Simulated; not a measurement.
GaH2(NMe2) (C₂H₈GaN). Total charge 0; singlet. Geometry relaxed at r2SCAN-D4/def2-SVP.

```xyz
12

Ga   -1.854    0.382    0.183
H    -2.441    1.382   -0.856
H    -2.579   -0.347    1.351
N    -0.075    0.015    0.007
C     0.643   -0.889    0.877
C     0.764    0.599   -1.016
H     1.091   -1.732    0.311
H    -0.027   -1.314    1.640
H     1.476   -0.378    1.402
H     0.184    1.280   -1.658
H     1.602    1.178   -0.576
H     1.217   -0.177   -1.666
```

Task: Estimate the harmonic wavenumbers at RKS r2SCAN-D4/def2-SVP (unscaled). Is this a minimum?

Result: 190, 238, 240, 303, 305, 328, 518, 571, 576, 723, 1018, 1079, 1107, 1156, 1229, 1290, 1421, 1446, 1447, 1455, 1475, 1498, 1998, 2008, 2953, 2959, 3009, 3018, 3120, 3121 cm⁻¹. Yes, no mode is imaginary beyond noise. Zero-point energy 250.0 kJ/mol. Run time 76 s (4 threads of Arm Neoverse V2 on a shared host).
